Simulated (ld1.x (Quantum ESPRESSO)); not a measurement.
Plane-wave convergence, RRKJ potential for Fr (Z = 87)

ld1.x (Quantum ESPRESSO) 7.5 input, shortened:

```
&input
   title='Fr', zed=87., rel=1, dft='PZ', iswitch=3,
   config='[Rn] 6d0 7s0.75 7p0'
 /
 &inputp
   pseudotype=2, tm=.false., rho0=0.005, lloc=-1, rcloc=2.30,
   nlcc=.true.
 /
3
6S  1  0   2.00   0.00  2.20  2.20  0.0
6P  2  1   6.00   0.00  2.60  2.60  0.0
6D  3  2   0.00   0.00  4.20  4.20  0.0
 &test
   configts(1)='6s2 6p6 6d0 7s0.75 7p0'
 /
```

Occupied shells without a wave of their own: 7s. They enter only through the test configuration that unscreens the potential, and ld1.x also counts them in the model core charge.

The pseudo-atom Hamiltonian at the reference potential is diagonalised in spherical Bessel functions j_l(qr) that vanish at 20 bohr, with q² up to the cutoff. All-electron valence levels (Ry): 6s -2.1989, 7s -0.2389, 6p -0.9959, 7p -0.0985, 6d -0.0870.

Q: How do the lowest levels (Ry) of each channel move with the cutoff, and are there ghosts?

A:

| cutoff (Ry) | s #1 | s #2 | s #3 | p #1 | p #2 | d #1 | d #2 | f #1 | Σ f·Δε (mRy) |
| --- | --- | --- | --- | --- | --- | --- | --- | --- | --- |
| 8 | -2.0722 | -0.2278 | -0.0248 | -0.9631 | -0.0970 | -0.0869 | 0.0233 | 0.0459 | 459.8 |
| 12 | -2.1699 | -0.2372 | -0.0273 | -0.9807 | -0.0978 | -0.0870 | 0.0233 | 0.0459 | 152.1 |
| 15 | -2.1870 | -0.2389 | -0.0278 | -0.9918 | -0.0984 | -0.0870 | 0.0233 | 0.0459 | 50.2 |
| 21 | -2.1921 | -0.2394 | -0.0279 | -0.9957 | -0.0987 | -0.0870 | 0.0233 | 0.0459 | 15.9 |
| 25 | -2.1933 | -0.2397 | -0.0280 | -0.9958 | -0.0987 | -0.0870 | 0.0233 | 0.0459 | 12.6 |
| 35 | -2.1984 | -0.2405 | -0.0283 | -0.9959 | -0.0987 | -0.0870 | 0.0233 | 0.0459 | 1.3 |
| 40 | -2.1988 | -0.2406 | -0.0283 | -0.9959 | -0.0987 | -0.0870 | 0.0233 | 0.0459 | 0.4 |
| 50 | -2.1989 | -0.2406 | -0.0283 | -0.9959 | -0.0987 | -0.0870 | 0.0233 | 0.0459 | 0.2 |
| 400 | -2.1989 | -0.2406 | -0.0283 | -0.9959 | -0.0987 | -0.0870 | 0.0233 | 0.0459 | 0.0 |

Result: no extra level below or beside the all-electron valence levels (s, p, d, f tested); 10 mRy is reached at 30 Ry and 1 mRy at 40 Ry.

ld1.x takes every shell without a wave as core, so the model core holds the 7s electrons as well and exchange and correlation see them twice. This cancels in the reference configuration, but the file is broken for other ones, and its errors say nothing about a proper core correction.

Timing: the run behind this took 3.5 s on one thread (processor not recorded).
